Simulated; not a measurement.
The numbers below are computed, except where a source is named.
Species: the seaborgium ion Sg4+. Configuration: [Xe] 4f14 5d10 5f14 6s1.5 6p6 6d2 7s0.5 (fractional occupations, a model configuration).

Level of theory: scalar-relativistic Kohn-Sham, r2SCAN, spin-polarised, spherical densities, finite nucleus; open shells are filled with parallel spins first (spin-orbit coupling, left out, can overturn this in heavy ions); meta-GGA in the generalised Kohn-Sham scheme; Fermi nuclear charge, rms radius 5.97 fm (estimated from 0.836 A^(1/3) + 0.57 fm) (a radial shooting solver on a logarithmic mesh with Libxc functionals).

Energy parts (Ry):
| part | energy |
|---|---|
| total | -80909.2468 |
| kinetic | 102510.8510 |
| electron-nucleus | -211208.3912 |
| Hartree | 29013.4705 |
| exchange-correlation | -1225.1772 |

Orbitals (lengths in bohr, moments of r in powers of bohr):
| orbital | occ. | eigenvalue (Ry) | <r^4> | <1/r> |
|---|---|---|---|---|
| 1s up | 1 | -12194.59 | 8.802e-08 | 163.2 |
| 1s down | 1 | -12194.58 | 8.802e-08 | 163.2 |
| 2s up | 1 | -2422.939 | 0.00001112 | 38.59 |
| 2s down | 1 | -2422.929 | 0.00001112 | 38.59 |
| 2p up | 3 | -1889.005 | 0.00001217 | 29.10 |
| 2p down | 3 | -1888.996 | 0.00001217 | 29.10 |
| 3s up | 1 | -642.4975 | 0.0003922 | 13.95 |
| 3s down | 1 | -642.4942 | 0.0003922 | 13.95 |
| 3p up | 3 | -498.3803 | 0.0005381 | 11.36 |
| 3p down | 3 | -498.3769 | 0.0005381 | 11.36 |
| 3d up | 5 | -400.0453 | 0.0004281 | 10.31 |
| 3d down | 5 | -400.0385 | 0.0004281 | 10.31 |
| 4s up | 1 | -180.3284 | 0.007422 | 6.107 |
| 4s down | 1 | -180.3172 | 0.007421 | 6.107 |
| 4p up | 3 | -133.4674 | 0.01133 | 5.123 |
| 4p down | 3 | -133.4570 | 0.01133 | 5.123 |
| 4d up | 5 | -95.81582 | 0.01386 | 4.600 |
| 4d down | 5 | -95.80336 | 0.01386 | 4.601 |
| 4f up | 7 | -59.31406 | 0.01326 | 4.249 |
| 4f down | 7 | -59.30235 | 0.01326 | 4.249 |
| 5s up | 1 | -46.29719 | 0.1153 | 2.846 |
| 5s down | 1 | -46.27231 | 0.1153 | 2.846 |
| 5p up | 3 | -31.09848 | 0.2016 | 2.381 |
| 5p down | 3 | -31.07759 | 0.2013 | 2.381 |
| 5d up | 5 | -17.77306 | 0.3663 | 2.020 |
| 5d down | 5 | -17.74757 | 0.3641 | 2.021 |
| 5f up | 7 | -5.51013 | 1.336 | 1.531 |
| 5f down | 7 | -5.45648 | 1.272 | 1.540 |
| 6s up | 1 | -10.04819 | 2.390 | 1.247 |
| 6s down | 0.5 | -9.94230 | 2.333 | 1.254 |
| 6p up | 3 | -6.24685 | 5.831 | 0.9695 |
| 6p down | 3 | -6.08998 | 5.574 | 0.9798 |
| 6d up | 2 | -3.15286 | 22.08 | 0.6875 |
| 6d down | 0 | -2.93227 | 21.82 | 0.6965 |
| 7s up | 0.5 | -3.02068 | 55.07 | 0.5386 |
| 7s down | 0 | -2.76763 | 59.51 | 0.5306 |

The highest occupied level is 7s up at -41.098 eV. The density falls to 0.001 e/bohr^3 at r = 3.51 bohr. The electron density at the nucleus is 2.34e+07 e/bohr^3 (large components only).

The run behind this took 0.37 s on one thread (processor not recorded).
